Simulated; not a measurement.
The numbers below are computed, except where a source is named.
Question: Coulomb parameter of the 5f shell of the californium ion Cf+ in the model configuration [Rn] 5f8.5 6d1.5 7s1, as a second difference U = [E(n + 0.25) + E(n - 0.25) - 2 E(n)] / (0.25)^2 with all orbitals relaxed. "Bare": the charge of the atom changes with n. "Screened": the 6d shell takes up the change at fixed total charge, which measures U(5f,5f) + U(6d,6d) - 2 U(5f,6d). Level of theory: Dirac Kohn-Sham, PBEsol, spin-unpolarised, spherical densities, finite nucleus; open shells are shared between the two j in proportion to 2j + 1; Fermi nuclear charge, rms radius 5.84 fm (estimated from 0.836 A^(1/3) + 0.57 fm) (a radial shooting solver on a logarithmic mesh with Libxc functionals). Estimate both.

Answer: U(bare) = 12.784 eV, U(screened by 6d) = 3.061 eV, against the Slater integral F0(5f,5f) = 21.770 eV with frozen orbitals.

Timing: 5 timed runs behind this took 0.17 to 0.18 s of wall time each (median 0.18 s), on one thread (processor not recorded).
